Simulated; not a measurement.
Values are calculated unless marked as measured or tabulated.
The radium ion Ra2+, 86 electrons, occupied as [Xe] 4f14 5d9.5 6s2 6p6 7p0.5 (fractional occupations, a model configuration).

Code: a radial shooting solver on a logarithmic mesh with Libxc functionals. Model: scalar-relativistic Kohn-Sham, exchange-only r2SCAN, spin-polarised, spherical densities, finite nucleus; open shells are filled with parallel spins first (spin-orbit coupling, left out, can overturn this in heavy ions); meta-GGA in the generalised Kohn-Sham scheme; Fermi nuclear charge, rms radius 5.7211 fm.

Energy parts (Ry):
| part | energy |
|---|---|
| total | -49917.1839 |
| kinetic | 57663.0204 |
| electron-nucleus | -125396.6659 |
| Hartree | 18677.6510 |
| exchange | -861.1894 |

Orbitals (lengths in bohr, moments of r in powers of bohr; <r^-3> diverges for s and p1/2; r(90%) holds 90 % of the orbital's charge):
orbital	occ.	eigenvalue (Ry)	<r^-3>	<1/r>	r(90%)
1s up	1	-7663.118	-	113.5	0.0269
1s down	1	-7663.118	-	113.5	0.0269
2s up	1	-1412.073	-	26.74	0.0954
2s down	1	-1412.063	-	26.74	0.0954
2p up	3	-1190.318	39430	22.83	0.0922
2p down	3	-1190.310	39430	22.83	0.0922
3s up	1	-352.3398	-	9.899	0.232
3s down	1	-352.3378	-	9.899	0.232
3p up	3	-289.7846	9422	8.783	0.241
3p down	3	-289.7818	9422	8.783	0.241
3d up	5	-231.5170	1084	8.179	0.226
3d down	5	-231.5108	1084	8.179	0.226
4s up	1	-88.10337	-	4.293	0.491
4s down	1	-88.09583	-	4.292	0.491
4p up	3	-67.54084	2412	3.820	0.532
4p down	3	-67.53467	2412	3.820	0.532
4d up	5	-45.42052	250.6	3.445	0.569
4d down	5	-45.41285	250.6	3.445	0.569
4f up	7	-21.55286	54.24	3.085	0.605
4f down	7	-21.54343	54.26	3.086	0.605
5s up	1	-19.44173	-	1.882	1.04
5s down	1	-19.39679	-	1.884	1.04
5p up	3	-13.29857	524.1	1.633	1.18
5p down	3	-13.24603	525.2	1.635	1.17
5d up	5	-6.44981	43.03	1.333	1.45
5d down	4.5	-6.39661	43.02	1.332	1.45
6s up	1	-3.74026	-	0.7862	2.37
6s down	1	-3.72091	-	0.7825	2.38
6p up	3	-2.29506	81.95	0.6375	2.89
6p down	3	-2.28660	81.21	0.6359	2.89
7p up	0.5	-0.68555	10.00	0.2374	7.17

The highest occupied level is 7p up at -9.327 eV. The spin density at the nucleus is 1.96 e/bohr^3 (1s -0.15, 2s -2.17, 3s 0.65, 4s 3.78, 5s -10.66, 6s 10.52). The electron density at the nucleus is 4.846e+06 e/bohr^3 (large components only). The density falls to 0.001 e/bohr^3 at r = 4.15 bohr. Spin moment in Bohr magnetons: 1.

The calculation behind this took 0.25 s of wall time on one thread (processor not recorded).
